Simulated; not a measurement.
Reactions of CH9NOSi2 (`CO[SiH2][SiH2]N`).

Calculated with an electronic-structure code (gas phase, PBE0-D4/def2-TZVP geometries, no zero-point term in ΔE). CBS: MP2 limit from def2 TZ/QZ plus the TZ coupled-cluster correction, frozen cores. This one scheme is used for every species. DFT in def2-TZVPP. def2 core potentials past Kr. For Ge, In, Se outer-core shells are correlated without core-valence functions, which leaves a few kJ/mol of doubt a bond. Scalar relativity is left out up to krypton. Each species was taken in one conformer, which may not be the lowest. Close contacts that the SMILES don't draw, and that count in the energies: H···Al 2.00 Å in `N[SiH2][AlH][S][SiH3]`.

```csv
reaction,r2SCAN-D4 (kJ/mol),MP2/CBS(def2) (kJ/mol),PBE0-D4 (kJ/mol),CCSD(T)/CBS(def2) (kJ/mol)
`CO[SiH2][SiH2]N` + `N[SiH](O)O` → `N[SiH2]O[SiH](N)O` + `CO[SiH3]`,-139,-150,-127,-143
`CO[SiH2][SiH2]N` + `O[SiH2]S` → `N[SiH2][SiH](O)S` + `CO[SiH3]`,-3,-5,-3,-3
`CO[SiH2][SiH2]N` + `C[SiH2]O` → `C[SiH2]O[SiH2]N` + `CO[SiH3]`,-137,-150,-124,-143
`CO[SiH2][SiH2]N` + H₂ → `N[SiH2][SiH3]` + CH₃OH,62,68,53,60
`CO[SiH2][SiH2]N` + H₂Se → `N[SiH2][SeH]` + `CO[SiH3]`,-81,-96,-75,-85
`CO[SiH2][SiH2]N` + HCl → `CO[SiH2]Cl` + `N[SiH3]`,-121,-134,-112,-123
`CO[SiH2][SiH2]N` + `C[NH][GeH3]` → `CN[SiH2][SiH2]N` + `C[O][GeH3]`,15,18,15,18
`CO[SiH2][SiH2]N` + `[SiH3][O][InH2]` → `CO[SiH2]O[SiH3]` + `N[SiH2][InH2]`,-95,-100,-97,-97
`CO[SiH2][SiH2]N` + `[SiH3][AlH][S][SiH3]` → `N[SiH2][AlH][S][SiH3]` + `CO[SiH2][SiH3]`,-2,0,-2,3
`CO[SiH2][SiH2]N` + `ClC1O[SiH2]1` → `CO[SiH2]Cl` + `N[SiH2]C1O[SiH2]1`,-181,-201,-172,-190
```

Largest T1 diagnostic: 0.015, for `[SiH3][O][InH2]`.

Wall-clock times of runs on species here (2 to 15 atoms): PBE0-D4/def2-TZVPP single point (27 runs), 0.05 to 12 s each on 2 to 4 threads, plus one NVIDIA H100 GPU for 2 of the runs; PBE0-D4/def2-TZVP vibrational analysis (20 runs), 0.15 s to 10 min each on 2 to 4 threads. They ran on various AMD EPYC, Arm Neoverse and Intel Xeon processors (where recorded). Some hosts and some GPUs were shared with other jobs. The program was a development build.
